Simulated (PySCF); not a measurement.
Isomers of C5H9BO2, mass 112.070 u with the commonest isotopes. Level of theory: PBE0-D3(BJ)/def2-SVP geometry optimisation, gas phase in PySCF. One conformer each, none proved a minimum here; rigid rotors.

Question: Order these by out-of-plane moment Σ m c² = (Ia + Ib − Ic)/2, largest first.
A. `[CH2:1]=[CH:2][CH2:3]/[CH:4]=[CH:5]\[B:6]([OH:7])[OH:8]` with C1–C2–C3–C4 118°, C2–C3–C4–C5 -119°, C5–B6–O7–H 179°, C5–B6–O8–H 0°
B. `[CH:1]#[C:2][C@@H:3]([CH2:4][CH3:5])[B:6]([OH:7])[OH:8]` with C2–C3–C4–C5 -168°, C2–C3–B6–O7 -10°, C3–B6–O7–H 2°, C3–B6–O8–H 179°
C. BMe2(malonaldehydate), `CB1(C)OC=CC=O->1`
D. `[CH:1]#[C:2][B:3]([OH:4])[O:5][CH2:6][CH2:7][CH3:8]` with C2–B3–O4–H 180°, C2–B3–O5–C6 4°, B3–O5–C6–C7 89°, O5–C6–C7–C8 177°
E. `[CH2:1]=[CH:2][C@H:3]1[CH2:4][CH2:5][O:6][BH:7][O:8]1` with C1–C2–C3–C4 112°, C2–C3–C4–C5 70°, C3–C4–C5–O6 51°, C4–C5–O6–B7 -24°, C5–O6–B7–O8 -2°
F. `[CH3:1][B:2]([CH3:3])[C@H:4]1[CH2:5][O:6][C:7]1=[O:8]` with C1–B2–C4–C5 -160°

Answer: C (63.42 u·Å²), E (38.38 u·Å²), A (26.29 u·Å²), D (21.60 u·Å²), F (21.25 u·Å²), B (17.41 u·Å²).

Question: Order these by radius of gyration √(Σ m r²/M), smallest first.
A. `[CH2:1]=[CH:2][C@H:3]1[CH2:4][CH2:5][O:6][BH:7][O:8]1` with C1–C2–C3–C4 112°, C2–C3–C4–C5 70°, C3–C4–C5–O6 51°, C4–C5–O6–B7 -24°, C5–O6–B7–O8 -2°
B. `[CH:1]#[C:2][B:3]([OH:4])[O:5][CH2:6][CH2:7][CH3:8]` with C2–B3–O4–H 180°, C2–B3–O5–C6 4°, B3–O5–C6–C7 89°, O5–C6–C7–C8 177°
C. `[CH:1]#[C:2][C@@H:3]([CH2:4][CH3:5])[B:6]([OH:7])[OH:8]` with C2–C3–C4–C5 -168°, C2–C3–B6–O7 -10°, C3–B6–O7–H 2°, C3–B6–O8–H 179°
D. BMe2(malonaldehydate) (`CB1(C)OC=CC=O->1`)
E. `[CH3:1][B:2]([CH3:3])[C@H:4]1[CH2:5][O:6][C:7]1=[O:8]` with C1–B2–C4–C5 -160°
F. `[CH2:1]=[CH:2][CH2:3]/[CH:4]=[CH:5]\[B:6]([OH:7])[OH:8]` with C1–C2–C3–C4 118°, C2–C3–C4–C5 -119°, C5–B6–O7–H 179°, C5–B6–O8–H 0°

Answer: D (1.809 Å), A (1.905 Å), E (2.007 Å), C (2.078 Å), B (2.250 Å), F (2.293 Å).

Question: Order these by dipole moment, smallest first.
A. `[CH:1]#[C:2][C@@H:3]([CH2:4][CH3:5])[B:6]([OH:7])[OH:8]` with C2–C3–C4–C5 -168°, C2–C3–B6–O7 -10°, C3–B6–O7–H 2°, C3–B6–O8–H 179°
B. BMe2(malonaldehydate), `CB1(C)OC=CC=O->1`
C. `[CH2:1]=[CH:2][C@H:3]1[CH2:4][CH2:5][O:6][BH:7][O:8]1` with C1–C2–C3–C4 112°, C2–C3–C4–C5 70°, C3–C4–C5–O6 51°, C4–C5–O6–B7 -24°, C5–O6–B7–O8 -2°
D. `[CH3:1][B:2]([CH3:3])[C@H:4]1[CH2:5][O:6][C:7]1=[O:8]` with C1–B2–C4–C5 -160°
E. `[CH:1]#[C:2][B:3]([OH:4])[O:5][CH2:6][CH2:7][CH3:8]` with C2–B3–O4–H 180°, C2–B3–O5–C6 4°, B3–O5–C6–C7 89°, O5–C6–C7–C8 177°
F. `[CH2:1]=[CH:2][CH2:3]/[CH:4]=[CH:5]\[B:6]([OH:7])[OH:8]` with C1–C2–C3–C4 118°, C2–C3–C4–C5 -119°, C5–B6–O7–H 179°, C5–B6–O8–H 0°

Answer: A (0.59 D), F (1.25 D), E (1.84 D), C (3.14 D), B (3.87 D), D (4.14 D).

| SMILES | point group | Ia (u·Å²) | Ib (u·Å²) | Ic (u·Å²) | κ | μa (D) | μb (D) | μc (D) |
| --- | --- | --- | --- | --- | --- | --- | --- | --- |
| C#C[C@@H](CC)B(O)O | C1 | 219.19 | 282.06 | 466.43 | 0.16 | 0.40 | 0.21 | 0.38 |
| C=CC/C=C\B(O)O | C1 | 129.76 | 485.97 | 563.15 | -0.90 | 0.87 | 0.84 | 0.33 |
| CB(C)[C@H]1COC1=O | C1 | 169.13 | 303.47 | 430.10 | -0.46 | 2.84 | 2.60 | 1.53 |
| CB1(C)OC=CC=O->1 | near Cs | 158.93 | 271.36 | 303.44 | -0.74 | 3.87 | 0.00 | 0.03 |
| C=C[C@H]1CCOBO1 | C1 | 128.74 | 316.46 | 368.44 | -0.82 | 1.69 | 2.59 | 0.55 |
| C#CB(O)OCCC | C1 | 169.93 | 419.03 | 545.76 | -0.73 | 1.82 | 0.01 | 0.30 |

Time and hardware: 6 timed runs behind this (PBE0-D3(BJ)/def2-SVP geometry optimisation; inputs of 17 atoms) took 60 s to 2.8 min of wall time each (median 98 s), on one thread of various Arm Neoverse and Intel Xeon processors (where recorded). Some hosts were shared, so the times are rough.
